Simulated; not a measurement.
Reactions of CH₇FSi₂, SMILES `FC[SiH2][SiH3]`.

Program: an electronic-structure code. Geometries: PBE0-D4/def2-TZVP. ΔE: electronic, gas phase. CCSD(T)/CBS is the MP2 limit (def2-TZVPP, def2-QZVPP) plus CCSD(T) − MP2 in def2-TZVPP, frozen cores. This one scheme is used for every species. Double bonds are as drawn, so ΔE can hold a change between cis and trans. Functionals use def2-TZVPP. def2 core potentials past Kr. For Br, I, Mg, Sn outer-core shells are correlated without core-valence functions, which leaves a few kJ/mol of doubt a bond. Scalar relativity is left out up to krypton. Each species was taken in one conformer, which may not be the lowest. Close contacts that the SMILES don't draw, and that count in the energies: F···B 1.84 Å in `B[SiH2][SiH2]CF`.

```
                                                                   reaction  PBE0-D4 (kcal/mol)  MP2/CBS(def2) (kcal/mol)
       `FC[SiH2][SiH3]` + `C[S][Mg][OH]` → `C[S][Mg][O][SiH3]` + `FC[SiH3]`               -24.3                     -30.4
`FC[SiH2][SiH3]` + `B[SiH2]B[SiH2]C` → `B[SiH2][SiH2]CF` + `C[SiH2]B[SiH3]`                -2.8                      -2.9
                                       `FC[SiH2][SiH3]` → `C[SiH](F)[SiH3]`               -56.2                     -62.0
                              `FC[SiH2][SiH3]` + `OCF` → `FCOCF` + disilane                 4.0                       5.1
              `FC[SiH2][SiH3]` + `Br/C=C/I` → `FC[SiH2]I` + `[SiH3]/C=C/Br`               -31.0                     -35.0
            `FC[SiH2][SiH3]` + `FCC(F)(F)F` → `FC[SiH2][SiH2]F` + `FCC(F)F`               -32.0                     -38.0
                    `FC[SiH2][SiH3]` + `CCNCF` → `FC[SiH2]CF` + `CCN[SiH3]`                -7.2                     -12.8
         `FC[SiH2][SiH3]` + `[SH][SnH2][Cl]` → `FC[S][SnH2][Cl]` + disilane                 4.4                       4.0
                `FC[SiH2][SiH3]` + `CC[Si]O` → `CC[Si]O[SiH3]` + `FC[SiH3]`               -17.4                     -23.6
               `FC[SiH2][SiH3]` + `CBO` → `CBO[SiH2][SiH3]` + fluoromethane               -20.4                     -23.5
```

Q: Give the CCSD(T)/CBS values in the same order. (Estimate.)

A: Computed: -29.0, -2.2, -59.1, 4.2, -32.6, -35.9, -10.8, 4.5, -21.9, -22.7 kcal/mol.

Largest T1 diagnostic: 0.015, for `B[SiH2]B[SiH2]C`.

Wall times of runs on species here (5 to 15 atoms): PBE0-D4/def2-TZVPP single point (27 runs), 0.55 to 10 s each on 2 to 4 threads; CCSD(T)/def2-QZVPP single point, 16 s on 2 threads; PBE0-D4/def2-TZVP relaxation (27 runs), 4.2 s to 3.9 min each on 2 to 4 threads, plus one NVIDIA H100 GPU for one of the runs; CCSD(T)/def2-TZVPP single point (27 runs), 1.5 s to 18 min each on 2 to 4 threads, plus one NVIDIA H100 GPU for one of the runs. They ran on various AMD EPYC, Arm Neoverse and Intel Xeon processors (where recorded). Some hosts and some GPUs were shared, and the program was a development build.
